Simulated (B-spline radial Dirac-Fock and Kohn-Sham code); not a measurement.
# X-ray form factors of actinium in several charge states

Level of theory: Dirac-Fock orbitals of the configuration average with a finite nucleus; an atomic code on a B-spline grid.

Configurations: Ac⁷⁴⁺ [Ne] 3s2 3p3; Ac⁷⁵⁺ [Ne] 3s2 3p2; Ac⁷⁶⁺ [Ne] 3s2 3p1; Ac⁷⁸⁺ [Ne] 3s1. The first column is f₀ of Ac⁷⁴⁺, the others are differences from it.

```
s (Å⁻¹)   Ac⁷⁴⁺  Δ Ac⁷⁵⁺  Δ Ac⁷⁶⁺  Δ Ac⁷⁸⁺
      0  15.000   -1.000   -2.000   -4.000
   0.05  14.997   -1.000   -1.999   -3.998
    0.1  14.989   -0.998   -1.996   -3.993
   0.15  14.975   -0.996   -1.992   -3.984
    0.2  14.956   -0.993   -1.985   -3.971
   0.25  14.931   -0.989   -1.977   -3.955
    0.3  14.900   -0.984   -1.967   -3.936
   0.35  14.865   -0.978   -1.956   -3.913
    0.4  14.824   -0.971   -1.942   -3.887
   0.45  14.778   -0.963   -1.927   -3.857
    0.5  14.726   -0.955   -1.911   -3.824
    0.6  14.609   -0.936   -1.872   -3.749
    0.7  14.472   -0.913   -1.828   -3.662
    0.8  14.317   -0.888   -1.779   -3.564
    0.9  14.146   -0.861   -1.724   -3.455
      1  13.958   -0.831   -1.664   -3.338
    1.1  13.757   -0.799   -1.600   -3.212
    1.2  13.542   -0.765   -1.533   -3.079
    1.4  13.080   -0.693   -1.391   -2.797
    1.6  12.585   -0.618   -1.241   -2.499
```

Values without a named source are computed, but for edge energies of neutral atoms, which are taken from tables.
